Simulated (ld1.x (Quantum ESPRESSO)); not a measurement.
praseodymium: RRKJ pseudisation with LDA (PZ), scalar-relativistic reference atom.

- Element: praseodymium
- Generator: ld1.x (Quantum ESPRESSO) 7.5
- Type: norm-conserving RRKJ (Kleinman–Bylander form)
- Functional: LDA (PZ)
- Relativity: scalar-relativistic
- Frozen core: [Kr] 4d10 5s2
- Valence charge: 11
- Reference configuration: 4f3 5p6 5d0 6s1 6p0 (charge +1)
- Partial waves: 6s (bound): rc 2.70 bohr; 5d (bound, empty): rc 3.65 bohr; 4f (bound): rc 1.30 bohr; 5p (bound): rc 2.00 bohr
- Local potential: the p channel
- Core correction: a·sin(br)/r model core inside 0.60 bohr
- rho0: 0.005

All-electron outer shells of the reference configuration (LDA (PZ), scalar-relativistic, ld1.x):

```csv
shell,level (eV),outermost node (bohr),outermost maximum (bohr)
4d,-116.26,0.30,0.64
5s,-45.07,0.74,1.35
5p,-27.45,0.79,1.53
6s,-8.33,1.80,3.57
5d,-7.56,0.91,2.22
4f,-7.29,–,0.69
6p,-5.34,2.14,4.47
```

Does this generation succeed?

No. ld1.x (Quantum ESPRESSO) 7.5 stopped with "compute_chi: n is too large": the Bessel-function wave could not be built (negative determinant in compute_phi), and the routine for χ then failed on it.

Cost: the calculation behind this lasted 0.15 s of wall time on one thread (processor not recorded).
